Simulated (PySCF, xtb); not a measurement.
C3H4F2O2, SMILES FC1(F)COCO1.

GFN2-xTB run with xtb at its own geometry gives an orbital gap of 10.89 eV and a dipole moment of 2.77 D.

Coordinates come from a PBE0-D3(BJ)/def2-SVP optimisation. The values are those of a single conformer.

**Question.** What does CAM-B3LYP/def2-TZVP (PySCF) give? (The exact figures need the calculation; the answer reports its results.)

**Answer.** gap 12.01 eV (levels -9.94 and 2.08 eV), dipole 2.21 D.
